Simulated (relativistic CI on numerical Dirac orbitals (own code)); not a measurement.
**One change at a time: Lv¹¹³⁺**

Base calculation: Dirac-Coulomb-Breit CI, orbitals from a KLI potential per configuration, model QED (radiative potential, 1s self-energy scaled to tabulated hydrogen-like ionisation energies up to Z = 110 and extrapolated), unscaled Slater integrals.

Configuration list (outside the closed core 1s2): 2s, 2p, 3s, 3p, 3d, 4s, 4p, 4d, 4f, 5s, 5p, 5d, 5f, 5g, 6s, 6p, 6d. Levels of other configurations are missing.

Variants: (1) valence Slater integrals scaled by 0.9; (2) configuration mixing switched off; (3) QED terms removed. Shifts of the energy above 2s ²S1/2, in eV, for the lowest level and the first level of each name with at least 55 % of one term (blank where a level changes its place among those of its configuration and J or its character, or is not in the variant):

```csv
Level,Base,Δ(1),Δ(2),Δ(3)
2s ²S1/2,0.0,0.0,0.0,0.0
2p ²P°1/2,208.1,0.0,+1.0,+74.9
2p ²P°3/2,14550.3,0.0,-0.5,+92.0
3s ²S1/2,35628.3,0.0,-0.8,+89.5
3p ²P°1/2,35660.3,0.0,-1.0,+112.7
3p ²P°3/2,39945.1,0.0,-0.6,+114.6
3d ²D3/2,39946.2,0.0,-0.6,+123.3
3d ²D5/2,40806.2,0.0,-0.6,+122.1
4s ²S1/2,47360.3,0.0,-0.7,+110.4
4p ²P°1/2,47370.2,0.0,-1.1,+119.7
4p ²P°3/2,49133.5,0.0,-0.6,+120.1
4d ²D3/2,49134.5,0.0,-0.6,+123.6
4f ²F°5/2,49501.8,0.0,-0.6,+124.3
4d ²D5/2,49502.8,0.0,-0.6,+123.1
4f ²F°7/2,49670.8,0.0,-0.6,+124.0
5s ²S1/2,52508.7,0.0,-0.7,+117.4
5p ²P°1/2,52513.0,0.0,-0.9,+122.0
5p ²P°3/2,53394.9,0.0,-0.6,+122.1
5d ²D3/2,53395.5,0.0,-0.6,+123.9
5f ²F°5/2,53583.9,0.0,-0.6,+124.2
5d ²D5/2,53584.4,0.0,-0.6,+123.6
5g ²G7/2,53671.0,0.0,-0.6,+124.2
```

At this charge energies of transitions that change n are usually good to better than 1 %, and those within a shell (Δn = 0) to a few per cent.

Ionisation energy from the two ground configurations alone: base 60843.4 eV; QED terms removed 60968 eV.

Timing: 4 timed runs behind this took 0.27 to 2.4 s of wall time each, on one thread (processor not recorded).
